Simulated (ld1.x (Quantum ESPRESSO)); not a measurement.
## lanthanum (La) TM: all-electron and pseudo phase curves

ld1.x (Quantum ESPRESSO) 7.5 input, shortened:

```
&input
   title='La', zed=57., rel=1, dft='PZ', iswitch=3,
   config='[Xe] 4f0 5d1 6s2 6p0'
 /
 &inputp
   pseudotype=2, tm=.true., lloc=-1, rcloc=2.50,
   nlcc=.false.
 /
4
5S  1  0   2.00   0.00  1.75  1.75  0.0
5P  2  1   6.00   0.00  3.10  3.10  0.0
5D  3  2   1.00   0.00  3.20  3.20  0.0
4F  4  3   0.00   0.00  1.70  1.70  0.0
 &test
   configts(1)='4f0 5s2 5p6 5d1 6s2 6p0'
 /
```

Occupied shells without a wave of their own: 6s. They enter only through the test configuration that unscreens the potential.

The phase is arctan(r·u′/u) with u = r·R(r), unwrapped; energies in Ry, scanned from -5 to 5 Ry. A pole is an energy at which the radial function vanishes at the test radius. The pseudo phase is shifted by a multiple of π to meet the all-electron one at the reference energy, and phase errors are pseudo minus all-electron; the curves can meet again beyond the range given. Levels narrower than the energy grid can be missing from the lists of poles.

| channel | radius (bohr) | reference energy (Ry) | poles, all-electron | poles, pseudo | unbroken range about the reference energy with phases within 0.05 rad | phase error 1 Ry above the reference energy (rad) |
| --- | --- | --- | --- | --- | --- | --- |
| s | 3.49 | -2.87 | -2.84, 1.50 | -2.84, 1.68 | below -0.4 | +0.001 |
| p | 3.49 | -1.65 | -1.57, 2.44 | -1.57, 2.21 | below 0.2 | -0.002 |
| d | 3.49 | -0.24 | 0.23, 4.15 | 0.23, 3.95 | below 1.6 | -0.003 |
| f | 3.49 | -0.34 | -0.31, 2.36 | -0.31, 2.62 | below 0.7 | +0.045 |

Phases in the d channel:

```json
{"E (Ry)": "-5.00", "all-electron": "1.440", "pseudo": "1.440"}
{"E (Ry)": "-4.48", "all-electron": "1.432", "pseudo": "1.432"}
{"E (Ry)": "-3.96", "all-electron": "1.422", "pseudo": "1.422"}
{"E (Ry)": "-3.44", "all-electron": "1.410", "pseudo": "1.410"}
{"E (Ry)": "-2.92", "all-electron": "1.395", "pseudo": "1.395"}
{"E (Ry)": "-2.40", "all-electron": "1.374", "pseudo": "1.374"}
{"E (Ry)": "-1.88", "all-electron": "1.342", "pseudo": "1.342"}
{"E (Ry)": "-1.36", "all-electron": "1.286", "pseudo": "1.285"}
{"E (Ry)": "-0.84", "all-electron": "1.138", "pseudo": "1.137"}
{"E (Ry)": "-0.32", "all-electron": "-0.327", "pseudo": "-0.327"}
{"E (Ry)": "0.20", "all-electron": "-1.554", "pseudo": "-1.555"}
{"E (Ry)": "0.72", "all-electron": "-1.737", "pseudo": "-1.739"}
{"E (Ry)": "1.24", "all-electron": "-1.928", "pseudo": "-1.938"}
{"E (Ry)": "1.76", "all-electron": "-2.606", "pseudo": "-2.711"}
{"E (Ry)": "2.28", "all-electron": "-4.171", "pseudo": "-4.234"}
{"E (Ry)": "2.80", "all-electron": "-4.510", "pseudo": "-4.534"}
{"E (Ry)": "3.32", "all-electron": "-4.623", "pseudo": "-4.640"}
{"E (Ry)": "3.84", "all-electron": "-4.685", "pseudo": "-4.701"}
{"E (Ry)": "4.36", "all-electron": "-4.730", "pseudo": "-4.750"}
{"E (Ry)": "4.88", "all-electron": "-4.772", "pseudo": "-4.802"}
```

Time and hardware: the run behind this took 6.2 s (wall time) on one thread (processor not recorded).
